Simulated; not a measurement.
`F[SiH]([SeH])O[SiH3]` + H–F → `F[SiH](F)[SeH]` + silanol at 500 K and 1 bar (ligand exchange at the Si–O bond).

Isolated molecules relaxed with PBE0-D4/def2-TZVP; ΔE leaves out vibrations. CBS: MP2 limit from def2 TZ/QZ plus the TZ coupled-cluster correction, frozen cores. This one scheme is used for every species. For Se outer-core shells are correlated without core-valence functions, which leaves a few kJ/mol of doubt a bond. Scalar relativity is left out up to krypton. Each species was taken in one conformer, which may not be the lowest.

| species | CCSD(T)/CBS energy (Eh) | H − E (kJ/mol) | S (J/(mol·K)) |
| --- | --- | --- | --- |
| `F[SiH]([SeH])O[SiH3]` | -3157.02257 | 186.4 | 477.9 |
| H–F | -100.39570 | 39.4 | 188.7 |
| `F[SiH](F)[SeH]` | -2890.73294 | 96.8 | 375.8 |
| `O[SiH3]` | -366.69042 | 127.4 | 292.9 |

H − E and S are ideal-gas, rigid-rotor, harmonic terms from PBE0-D4/def2-TZVP, for one conformer and one mirror image of each species. 1 Eh = 2625.50 kJ/mol, R = 8.31446 J/(mol·K).

Problem. By hand: ΔE, ΔH, ΔS and ΔG.

Solution. ΔE = (-2890.73294) + (-366.69042) − (-3157.02257) − (-100.39570) = -0.00509 Eh = -13.4 kJ/mol. Δ(H − E) = 96.8 + 127.4 − 186.4 − 39.4 = -1.6, so ΔH = -15.0 kJ/mol. ΔS = 375.8 + 292.9 − 477.9 − 188.7 = 2.1 J/(mol·K). ΔG = -15.0 − 500 × (2.1)/1000 = -16.1 kJ/mol.

Problem. By hand: the equilibrium constant, and the temperature at which ΔG would vanish if ΔH and ΔS stayed fixed.

Solution. log₁₀ K = −ΔG/(RT ln 10) = 1.7. ΔH and −TΔS have one sign here, so there is no such temperature.

The number of gas molecules stays the same, so ΔS is small and ΔH decides. A doubt of 5 kJ/mol in ΔE shifts log₁₀ K by 0.5 here. Other conformers and mirror images would add mixing entropy, several J/(mol·K) or more a flexible species. Modes under 60 cm⁻¹, often nearly free rotors, make the harmonic entropy too high. These are equilibria of isolated gas molecules and say nothing of rates. Largest T1 diagnostic: 0.011 (customary marks: 0.02 for closed shells, 0.045 for open ones).

ΔS is within the doubt of such terms, so its sign, and with it that verdict, could turn.

Wall-clock times of runs on species here (2 to 10 atoms): PBE0-D4/def2-TZVP relaxation (4 runs), 0.76 s to 2.9 min each; PBE0-D4/def2-TZVP vibrational analysis (4 runs), 1.2 s to 2.3 min each. They ran on 2 to 4 threads (processor not recorded). The program was a development build.
